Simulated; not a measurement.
Neutral francium inside a hard spherical wall (all orbitals vanish at R), configuration held at [Rn] 7s1 and not refilled when levels cross. All-electron calculation, scalar-relativistic Kohn-Sham, PBE, spin-polarised, spherical densities, point nucleus; open shells are filled with parallel spins first (spin-orbit coupling, left out, can overturn this in heavy ions). Program: a radial shooting solver on a logarithmic mesh with Libxc functionals. Eigenvalues in eV for spin up, with the zero of energy where the potential of the charges vanishes at infinity; a dash marks a level that is unbound or too diffuse for the functional's potential to be trusted. A positive occupied level is held by the wall or, in an anion where self-interaction has pushed it up, behind a barrier. The pressure on the wall is -dE/dV.

R (bohr)  E (hartree)  kinetic (hartree)    e(5d)    e(6s)    e(6p)   e(7s)  e(7p, empty)  e(6d, empty)  pressure (GPa)
free      -24258.6047          27953.893  -57.583  -28.429  -12.216  -2.356        -0.725        -0.359               0
15        -24258.6045          27953.895  -57.560  -28.406  -12.194  -2.339        -0.615        -0.286         0.00149
10        -24258.5977          27953.938  -57.233  -28.084  -11.889  -2.005         0.324         0.218           0.114
5         -24258.2554          27955.476  -53.358  -24.685   -8.711   7.071        15.697         6.392            34.4
4         -24257.4760          27958.876  -48.089  -20.451   -4.074  21.491        35.506        14.528             214
3.5       -24256.3669          27963.398  -42.795  -15.981    1.395  37.986        56.436        23.553             616
2         -24227.2899          28066.407   13.880   62.080   102.21  284.24        337.71        162.67           40700
1.5       -24150.6748          28305.851   104.32   241.70   314.96  704.75        791.75        408.98          310000

Timing: 8 timed runs behind this took 0.33 to 0.38 s of wall time each (median 0.34 s), on one thread (processor not recorded).
